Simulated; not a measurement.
Here is a job for the program.
Input:
```yaml
crystal:
  periodic: [false, false, false]
  atoms:
    - {symbol: C, position_ang: [0.04979000, -0.68414400, 0.00000000]}
    - {symbol: C, position_ang: [1.52274800, -0.28696800, 0.00000000]}
    - {symbol: C, position_ang: [-0.84283900, 0.54112100, 0.00000000]}
    - {symbol: H, position_ang: [-0.17910800, -1.29391700, 0.87920100]}
    - {symbol: H, position_ang: [-0.17910800, -1.29391700, -0.87920100]}
    - {symbol: Cl, position_ang: [-2.57564900, 0.09794300, 0.00000000]}
    - {symbol: H, position_ang: [1.77204300, 0.30590400, -0.88473000]}
    - {symbol: H, position_ang: [1.77204300, 0.30590400, 0.88473000]}
    - {symbol: H, position_ang: [-0.66995800, 1.15403600, 0.88646000]}
    - {symbol: H, position_ang: [-0.66995800, 1.15403600, -0.88646000]}
basis:
  gaussian:
    orbitals: def2-SVP
total_charge: -1
magnetization: {spin_polarized: false}
correlation: {method: ccsd, diis_vectors: 2}
```

Give the MP2 correlation energy at the level CCSD/def2-SVP.

-0.5737 Eh

Give the number of basis functions at the level CCSD/def2-SVP.

90

Estimate the total energy that CCSD/def2-SVP returns for this input.

-576.882980 Ha

Predict the coupled-cluster correlation energy (without the perturbative part) from CCSD/def2-SVP.

-0.6237 Eh

What is the computed T1 diagnostic (CCSD/def2-SVP)?

0.013

A gas-phase anion may not be bound at this level; its values then depend on the basis.
